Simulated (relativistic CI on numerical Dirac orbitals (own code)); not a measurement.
Calculated at this level of theory: Dirac-Coulomb-Breit CI, orbitals from a KLI potential per configuration, a model potential for QED, unscaled Slater integrals (own radial code, finite nucleus).

The strongest absorption lines from the ground level of an ion, among the configurations computed and to levels below about 1620 eV (vacuum wavelength in nm, gf): 0.99643 (0.14), 1.1971 (0.63), 2.8695 (2.1), 4.5704 (1.5), 6.2545 (0.022).

Problem. Which ion is it?
A. Th LV
B. Rn XLIX
C. Pt XLIII
D. Rn LI

Solution. D. Rn LI has 36 electrons and the ground level 4s2.4p6 1S_0; the strongest line goes to 4s2.4p5.4d 1P°_1. The pattern of lines fixes the number of electrons, and along that sequence the line energies rise steadily with the charge (about as its square where n changes within one kind of shell, about linearly where n is kept but much faster in heavy ions where fine structure, which grows about as Z⁴, sets the gap, and irregularly where shells cross), which fixes Z. Configurations outside the model, such as inner-shell arrays, can give stronger lines. At this charge energies of transitions that change n are usually good to better than 1 %, and those within a shell (Δn = 0) to a few per cent.

LS names give the leading component of a level, which can be under half, so a name can repeat, a term be missing and a line seem to break the LS rules.

The calculation behind this took 0.95 s of wall time on one thread of Intel Xeon 6975P-C (Granite Rapids). The host was shared with other jobs, which can slow a run.
